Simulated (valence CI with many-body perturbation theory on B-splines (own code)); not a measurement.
# From CI to CI+MBPT in Cm⁶⁺

Computed by valence CI with perturbative core correlation (CI+MBPT): four valence electrons over a frozen Dirac-Fock core [Rn], a basis of 8 s, 8 p, 9 d, 9 f, 6 g, 3 h, 2 i functions for each j, with the one-electron correlation potential Σ1, the two-electron term Σ2, the three-electron term Σ3, Breit, model QED; the open f shell's mean field enters the energy denominators; selected CI, second order for the rest, scaled by the run's own slope (own B-spline code, finite nucleus).

With an open or low-lying f shell, different configurations can be misplaced against each other by up to about 5,000 cm⁻¹. No measured spectrum was set against this ion. As an estimate, terms of the open shell hold to a few per cent of their energy, and close levels can change places. Core correlation moves these levels by up to 5000 cm⁻¹, and in measured spectra 5 to 20 % of such shifts remained as error; rates that hang on mixing are uncertain with them. Among the levels kept, up to 370 cm⁻¹ of a level comes from second order outside the variational space, and about a tenth of that is noise between levels of different J, which matters for small intervals. Only levels of the ground parity were solved; by the run's estimate the other parity begins above the list, which can be wrong where configurations are misplaced.

Each rung adds one term. CI alone is the Dirac-Coulomb CI over the frozen core; QED comes last and gives the full result, which names the levels. Energies are above (5f5/2^4) J=4 on the same rung, in eV.

Levels are named by their leading jj configuration (3d3/2^4 stands for four electrons in 3d with j = 3/2), which in mixed levels can hold well under half, so a name can repeat and another be missing. Letters in brackets count levels of one name in rising energy.

```csv
Level,CI alone
(5f5/2^3 5f7/2) J=5 [a],0.7540
(5f5/2^4) J=2,1.643
(5f5/2^2 5f7/2^2) J=6 [a],1.397
(5f5/2^3 5f7/2) J=1 [a],1.972
(5f5/2^3 5f7/2) J=4 [a],2.074
(5f5/2^3 5f7/2) J=7,1.914
(5f5/2^3 5f7/2) J=2 [a],2.531
(5f5/2^3 5f7/2) J=3 [a],2.327
(5f5/2^3 5f7/2) J=2 [b],2.621
(5f5/2^3 5f7/2) J=3 [b],2.650
(5f5/2^3 5f7/2) J=8,2.348
(5f5/2^3 5f7/2) J=5 [b],2.987
(5f5/2^2 5f7/2^2) J=6 [b],2.852
(5f5/2^2 5f7/2^2) J=4 [a],3.102
(5f5/2^2 5f7/2^2) J=7 [a],3.113
(5f5/2^4) J=0,3.996
```

Q: What do these energies become with core correlation, Breit and QED?

A: (5f5/2^3 5f7/2) J=5 [a] 0.9287 (+0.1747); (5f5/2^4) J=2 1.329 (-0.3132); (5f5/2^2 5f7/2^2) J=6 [a] 1.640 (+0.2436); (5f5/2^3 5f7/2) J=1 [a] 1.873 (-0.0995); (5f5/2^3 5f7/2) J=4 [a] 1.993 (-0.0817); (5f5/2^3 5f7/2) J=7 2.136 (+0.2218); (5f5/2^3 5f7/2) J=2 [a] 2.250 (-0.2813); (5f5/2^3 5f7/2) J=3 [a] 2.255 (-0.0729); (5f5/2^3 5f7/2) J=2 [b] 2.397 (-0.2238); (5f5/2^3 5f7/2) J=3 [b] 2.407 (-0.2435); (5f5/2^3 5f7/2) J=8 2.527 (+0.1797); (5f5/2^3 5f7/2) J=5 [b] 2.962 (-0.0243); (5f5/2^2 5f7/2^2) J=6 [b] 3.017 (+0.1655); (5f5/2^2 5f7/2^2) J=4 [a] 3.109 (+0.0074); (5f5/2^2 5f7/2^2) J=7 [a] 3.241 (+0.1273); (5f5/2^4) J=0 3.383 (-0.6133).

Q: How does the ionisation energy move along the ladder, and which term matters most?

A: CI alone 80.492, + Σ1 84.066, + Σ2 90.285, + Σ3 90.348, + Breit 90.472, + QED 90.516 eV. The largest step is Σ2, 6.218 eV. NIST lists 97 ± 5 eV (theoretical).

Run time: the run behind this took 9.4 min (wall time) on one thread of Intel Xeon at 2.3 GHz. The host was shared with other jobs.
